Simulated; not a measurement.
The numbers below are computed, except where a source is named.
Q: All-electron atom: the nobelium ion No8+ in [Rn] 5f8. Level of theory: non-relativistic Kohn-Sham, LDA (Slater exchange, Perdew-Wang correlation), spin-unpolarised, spherical densities, point nucleus; relativity is left out, which matters for an element this heavy (a radial shooting solver on a logarithmic mesh with Libxc functionals). Some entries of the table are withheld. Estimate them.

| orbital | occ. | eigenvalue (eV) | r(max) (bohr) | <r^2> (bohr^2) |
|---|---|---|---|---|
| 1s | 2 | -124536.3 | 0.009845 | (1) |
| 2s | 2 | -22170.76 | 0.05311 | 0.004469 |
| 2p | 6 | -21534.22 | 0.04104 | 0.003271 |
| 3s | 2 | -5879.070 | 0.1426 | 0.02650 |
| 3p | 6 | -5559.474 | 0.1333 | 0.02404 |
| 3d | 10 | -4960.291 | 0.1034 | 0.01801 |
| 4s | 2 | -1660.664 | 0.3069 | 0.1149 |
| 4p | 6 | -1507.547 | (2) | (3) |
| 4d | 10 | -1220.037 | 0.2887 | 0.1101 |
| 4f | 14 | -817.2667 | 0.2396 | 0.09732 |
| 5s | 2 | -468.4089 | 0.6116 | 0.4518 |
| 5p | 6 | -404.4982 | (4) | (5) |
| 5d | 10 | -289.7818 | 0.6536 | 0.5595 |
| 6s | 2 | -153.0468 | (6) | 1.870 |
| 5f | 8 | -148.4282 | 0.7262 | 0.8188 |
| 6p | 6 | -131.3704 | 1.309 | 2.143 |
| 6d | 0 | -95.7686 | 1.510 | 2.941 |
| 7s | 0 | -72.4124 | 2.375 | 6.374 |

A: 
(1) 1s <r^2> (bohr^2): 0.0002933
(2) 4p r(max) (bohr): 0.3027
(3) 4p <r^2> (bohr^2): 0.1140
(4) 5p r(max) (bohr): 0.6243
(5) 5p <r^2> (bohr^2): 0.4813
(6) 6s r(max) (bohr): 1.233

The calculation behind this took 0.13 s (wall time) on one thread (processor not recorded).
